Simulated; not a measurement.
The numbers below are computed, except where a source is named.
All-electron atom: Lr II in [Rn] 5f14 7s2.

Level of theory: Dirac Kohn-Sham, PBE, spin-unpolarised, spherical densities, point nucleus (a radial shooting solver on a logarithmic mesh with Libxc functionals).

Energy parts (eV):
part                       energy
total                 -1028191.15
kinetic                1367489.81
electron-nucleus      -2755156.06
Hartree                 375672.39
exchange-correlation    -16197.29

Orbitals (lengths in bohr, moments of r in powers of bohr):
[
 {"orbital": "1s1/2", "occ.": "2", "eigenvalue (eV)": "-153855.7", "<r^2>": "0.0001856", "<r>": "0.01138", "small-component weight": "1.68e-01"},
 {"orbital": "2s1/2", "occ.": "2", "eigenvalue (eV)": "-30060.57", "<r^2>": "0.002683", "<r>": "0.04689", "small-component weight": "4.06e-02"},
 {"orbital": "2p1/2", "occ.": "2", "eigenvalue (eV)": "-29061.16", "<r^2>": "0.001798", "<r>": "0.03730", "small-component weight": "4.07e-02"},
 {"orbital": "2p3/2", "occ.": "4", "eigenvalue (eV)": "-22214.84", "<r^2>": "0.002953", "<r>": "0.04918", "small-component weight": "3.25e-02"},
 {"orbital": "3s1/2", "occ.": "2", "eigenvalue (eV)": "-7853.218", "<r^2>": "0.01752", "<r>": "0.1231", "small-component weight": "1.41e-02"},
 {"orbital": "3p1/2", "occ.": "2", "eigenvalue (eV)": "-7404.512", "<r^2>": "0.01556", "<r>": "0.1149", "small-component weight": "1.41e-02"},
 {"orbital": "3p3/2", "occ.": "4", "eigenvalue (eV)": "-5780.564", "<r^2>": "0.02157", "<r>": "0.1361", "small-component weight": "1.16e-02"},
 {"orbital": "3d3/2", "occ.": "4", "eigenvalue (eV)": "-5114.157", "<r^2>": "0.01595", "<r>": "0.1165", "small-component weight": "1.15e-02"},
 {"orbital": "3d5/2", "occ.": "6", "eigenvalue (eV)": "-4810.731", "<r^2>": "0.01750", "<r>": "0.1225", "small-component weight": "1.10e-02"},
 {"orbital": "4s1/2", "occ.": "2", "eigenvalue (eV)": "-2131.844", "<r^2>": "0.07953", "<r>": "0.2651", "small-component weight": "5.34e-03"},
 {"orbital": "4p1/2", "occ.": "2", "eigenvalue (eV)": "-1924.284", "<r^2>": "0.07830", "<r>": "0.2619", "small-component weight": "5.23e-03"},
 {"orbital": "4p3/2", "occ.": "4", "eigenvalue (eV)": "-1477.599", "<r^2>": "0.1035", "<r>": "0.3018", "small-component weight": "4.30e-03"},
 {"orbital": "4d3/2", "occ.": "4", "eigenvalue (eV)": "-1162.095", "<r^2>": "0.1000", "<r>": "0.2947", "small-component weight": "4.08e-03"},
 {"orbital": "4d5/2", "occ.": "6", "eigenvalue (eV)": "-1084.515", "<r^2>": "0.1075", "<r>": "0.3059", "small-component weight": "3.87e-03"},
 {"orbital": "4f5/2", "occ.": "6", "eigenvalue (eV)": "-668.8105", "<r^2>": "0.09573", "<r>": "0.2873", "small-component weight": "3.52e-03"},
 {"orbital": "4f7/2", "occ.": "8", "eigenvalue (eV)": "-646.8846", "<r^2>": "0.09914", "<r>": "0.2926", "small-component weight": "3.44e-03"},
 {"orbital": "5s1/2", "occ.": "2", "eigenvalue (eV)": "-504.5116", "<r^2>": "0.3204", "<r>": "0.5351", "small-component weight": "1.90e-03"},
 {"orbital": "5p1/2", "occ.": "2", "eigenvalue (eV)": "-417.8017", "<r^2>": "0.3399", "<r>": "0.5499", "small-component weight": "1.79e-03"},
 {"orbital": "5p3/2", "occ.": "4", "eigenvalue (eV)": "-299.2027", "<r^2>": "0.4501", "<r>": "0.6331", "small-component weight": "1.42e-03"},
 {"orbital": "5d3/2", "occ.": "4", "eigenvalue (eV)": "-175.4149", "<r^2>": "0.5361", "<r>": "0.6869", "small-component weight": "1.19e-03"},
 {"orbital": "5d5/2", "occ.": "6", "eigenvalue (eV)": "-158.1172", "<r^2>": "0.5806", "<r>": "0.7148", "small-component weight": "1.11e-03"},
 {"orbital": "6s1/2", "occ.": "2", "eigenvalue (eV)": "-78.5121", "<r^2>": "1.539", "<r>": "1.173", "small-component weight": "4.65e-04"},
 {"orbital": "6p1/2", "occ.": "2", "eigenvalue (eV)": "-52.2305", "<r^2>": "1.906", "<r>": "1.301", "small-component weight": "3.74e-04"},
 {"orbital": "6p3/2", "occ.": "4", "eigenvalue (eV)": "-33.7136", "<r^2>": "2.834", "<r>": "1.584", "small-component weight": "2.49e-04"},
 {"orbital": "5f5/2", "occ.": "6", "eigenvalue (eV)": "-20.8797", "<r^2>": "1.158", "<r>": "0.9755", "small-component weight": "6.37e-04"},
 {"orbital": "5f7/2", "occ.": "8", "eigenvalue (eV)": "-18.2276", "<r^2>": "1.250", "<r>": "1.010", "small-component weight": "6.03e-04"},
 {"orbital": "7s1/2", "occ.": "2", "eigenvalue (eV)": "-11.4728", "<r^2>": "11.35", "<r>": "3.179", "small-component weight": "5.85e-05"}
]

The highest occupied level is 7s1/2 at -11.473 eV. Summed over all electrons, <r^2> = 70.09 bohr^2, which gives a Langevin (diamagnetic) susceptibility term of -55.5 x 10^-6 cm^3/mol.

Timing: the run behind this took 0.23 s of wall time on one thread (processor not recorded).
